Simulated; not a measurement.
Reaction: BeH2 (SMILES [BeH2]) → BeH2+ (parent SMILES [BeH2], doublet) + e-
Each species at its own B3LYP-D3(BJ)/def2-TZVP minimum. The cation's is a bent H-Be-H structure without an H-H bond. It is only a local minimum: Be+ with an intact H2 molecule lies lower, so the value here is not the ionisation energy to the ion's most stable arrangement.

Quantity: adiabatic ionisation energy (electronic), in eV. Radicals and triplets start from unrestricted determinants; spin-orbit coupling is neglected. Correlated methods leave the cores frozen. No relativity. CBS(X,Y): correlation extrapolated as X^-3, Hartree-Fock from the larger set. A bracket is a step between two methods taken in the basis named. Double hybrids freeze cores in their MP2 part. Full CI freezes restricted core orbitals, also for open shells; the composite that ends in it estimates full CI at the basis-set limit. The UHF reference of H2Be+ (parent SMILES [BeH2], doublet) is spin-contaminated (<S^2> up to 0.04 over the pure value in the sets run). The spin of H2Be+ (parent SMILES [BeH2], doublet) was assumed, and the state is the lowest solution found for it.

CCSD(T)/CBS(def2-TZVPP,def2-QZVPP) + [FCI - CCSD(T)]/def2-QZVPP gives 11.70 eV.

Task: How far off this value is PBE/def2-TZVPD, in which direction, and how far these levels: r2SCAN/def2-TZVPD, B3LYP/def2-TZVPD, PBE0/def2-TZVPD, wB97M-V/def2-TZVPD, B2PLYP/def2-TZVPD, CCSD(T)/CBS(def2-TZVPP,def2-QZVPP)?

Result: PBE gives 11.29 eV, 0.41 eV below it. Differences of the others: r2SCAN/def2-TZVPD -0.43; B3LYP/def2-TZVPD -0.12; PBE0/def2-TZVPD -0.29; wB97M-V/def2-TZVPD -0.12; B2PLYP/def2-TZVPD -0.17; CCSD(T)/CBS(def2-TZVPP,def2-QZVPP) -0.01 eV.
